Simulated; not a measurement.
The numbers below are computed, except where a source is named.
The mean radii <r> (bohr) of the occupied orbitals of an atom or ion are listed with their occupations. Level of theory: scalar-relativistic Kohn-Sham, LDA (Slater exchange, Perdew-Wang correlation), spin-polarised, spherical densities, finite nucleus; Fermi nuclear charge, rms radius of each element as measured or else 0.836 A^(1/3) + 0.57 fm (a radial shooting solver on a logarithmic mesh with Libxc functionals).

| orbital | occ. | <r> |
|---|---|---|
| 1s up | 1 | 0.009139 |
| 1s down | 1 | 0.009139 |
| 2s up | 1 | 0.03844 |
| 2s down | 1 | 0.03844 |
| 2p up | 3 | 0.03967 |
| 2p down | 3 | 0.03967 |
| 3s up | 1 | 0.1009 |
| 3s down | 1 | 0.1009 |
| 3p up | 3 | 0.1118 |
| 3p down | 3 | 0.1118 |
| 3d up | 5 | 0.1037 |
| 3d down | 5 | 0.1037 |
| 4s up | 1 | 0.2151 |
| 4s down | 1 | 0.2151 |
| 4p up | 3 | 0.2448 |
| 4p down | 3 | 0.2448 |
| 4d up | 5 | 0.2532 |
| 4d down | 5 | 0.2532 |
| 4f up | 7 | 0.2393 |
| 4f down | 7 | 0.2393 |
| 5s up | 1 | 0.4214 |
| 5s down | 1 | 0.4214 |
| 5p up | 3 | 0.4927 |
| 5p down | 3 | 0.4927 |
| 5d up | 5 | 0.5531 |
| 5d down | 5 | 0.5531 |
| 6s up | 1 | 0.8408 |
| 6s down | 1 | 0.8408 |
| 5f up | 7 | 0.6401 |
| 5f down | 7 | 0.6401 |
| 6p up | 3 | 1.049 |
| 6p down | 3 | 1.049 |
| 6d up | 5 | 1.409 |
| 6d down | 5 | 1.402 |
| 7s up | 1 | 1.962 |
| 7s down | 1 | 1.948 |
| 7p up | 3 | 3.013 |
| 7p down | 1 | 3.062 |

Name the element and its charge. Open shells, if any, are filled with parallel spins first.

Answer. Z = 116, livermorium, charge 0: Lv in [Rn] 5f14 6d10 7s2 7p4. The 1s radius gives Z: for a bare nucleus <r> = (2 gamma + 1)/(2Z) with gamma = sqrt(1 - (Z/c)^2), 0.0089 bohr for Z = 116, and screening makes it slightly larger (0.009139 here). The occupations add up to 116, and the charge is Z minus that.

The run behind this needed 2.2 s of wall time on one thread (processor not recorded).
